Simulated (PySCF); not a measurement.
A species of formula C5H8ClFSi has this rotational fingerprint, computed with B3LYP/def2-SVPD in PySCF (dipole) on a GFN2-xTB geometry, gas phase:

| Property | Result |
| --- | --- |
| Rotational constants | A = 2351, B = 883.2, C = 696.1 MHz |
| Dipole components | \|μa\| = 1.49 D, \|μb\| = 2.76 D, \|μc\| = 0.44 D |
| Inertial defect | -61.20 u·Å² |
| κ | -0.77 |

Question: Which candidate fits, each taken in the one conformer that was computed?
A. `[CH2:1]=[C:2]1[CH2:3][Si@@H:4]([CH2:5][Cl:6])[C@H:7]1[F:8]` with C3–Si4–C5–Cl6 -83°, C1–C2–C3–Si4 162°, C2–C3–Si4–C5 -98°, C3–Si4–C7–F8 -128°, C1–C2–C7–Si4 -162°
B. `[F:1][C@@H:2]1[CH:3]=[CH:4][CH2:5][CH2:6][Si@@H:7]1[Cl:8]` with F1–C2–C3–C4 -173°, C3–C4–C5–C6 58°, C4–C5–C6–Si7 -54°, C5–C6–Si7–Cl8 127°
C. `[CH2:1]=[C:2]1[CH2:3][C@@H:4]([CH2:5][Cl:6])[Si@@H:7]1[F:8]` with C3–C4–C5–Cl6 169°

Answer: C. It is C=C1C[C@@H](CCl)[Si@@H]1F, an asymmetric top, point group C1. The candidates at the same level (rigid rotor, commonest isotopes):

```json
{"SMILES": "C=C1C[Si@@H](CCl)[C@H]1F", "A (MHz)": "2677", "B (MHz)": "756.3", "C (MHz)": "677.9", "μa (D)": "0.70", "μb (D)": "0.69", "μc (D)": "0.79", "Δ (u·Å²)": "-111.50", "point group": "C1", "rotor": "near-prolate asymmetric top"}
{"SMILES": "C=C1C[C@@H](CCl)[Si@@H]1F", "A (MHz)": "2351", "B (MHz)": "883.2", "C (MHz)": "696.1", "μa (D)": "1.49", "μb (D)": "2.76", "μc (D)": "0.44", "Δ (u·Å²)": "-61.20", "point group": "C1", "rotor": "asymmetric top"}
{"SMILES": "F[C@@H]1C=CCC[Si@@H]1Cl", "A (MHz)": "1817", "B (MHz)": "1277", "C (MHz)": "910.6", "μa (D)": "2.38", "μb (D)": "1.87", "μc (D)": "0.73", "Δ (u·Å²)": "-118.76", "point group": "C1", "rotor": "asymmetric top"}
```

`C=C1C[Si@@H](CCl)[C@H]1F` has B 14 % too low; `F[C@@H]1C=CCC[Si@@H]1Cl` has B 45 % too high. No structure here is proved a minimum.

Run times: 3 timed runs behind this (TDDFT B3LYP/def2-SVPD; inputs of 16 atoms) needed 57 s to 3.3 min of wall time each, on one thread of Arm Neoverse V2 or Intel Xeon at 2.5 GHz. The hosts were shared with other jobs, which can slow a run.
